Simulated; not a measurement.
Reactions of `BCC(N)F`.

Program: an electronic-structure code. Geometries: PBE0-D4/def2-TZVP. ΔE: electronic, gas phase. CBS: MP2 limit from def2 TZ/QZ plus the TZ coupled-cluster correction, frozen cores. This one scheme is used for every species. For Se outer-core shells are correlated without core-valence functions, which leaves a few kJ/mol of doubt a bond. Scalar relativity is left out up to krypton. One conformer a species, not always the lowest.

Problem. Order these by ΔE at CCSD(T)/CBS, lowest first. (Estimate.)
A. `BCC(N)F` + H₂ → `CC(N)F` + BH₃
B. `BCC(N)F` + CH₄ → `BCC(C)N` + H–F
C. `BCC(N)F` + HCl → `BCC(F)Cl` + NH₃
D. `BCC(N)F` + H₂O → `NC(F)CO` + BH₃
E. `BCC(N)F` + `[OH][AlH][Cl]` → `BC[O][AlH][Cl]` + `NCF`
F. `BCC(N)F` + NH₃ → `BN` + `CC(N)F`
G. `BCC(N)F` + `O=C[SeH]` → `B[Se]C=O` + `CC(N)F`

Solution. F (-34.3 kcal/mol), G (-22.9 kcal/mol), A (-3.2 kcal/mol), B (+1.0 kcal/mol), C (+4.9 kcal/mol), E (+19.3 kcal/mol), D (+22.1 kcal/mol).

Largest T1 diagnostic: 0.016, for `B[Se]C=O`.

Wall times of runs on species here: PBE0-D4/def2-TZVP vibrational analysis (14 runs), 0.15 s to 2.1 min each. They ran on 2 to 4 threads of various AMD EPYC and Arm Neoverse processors (where recorded). Some shared hosts; development build.
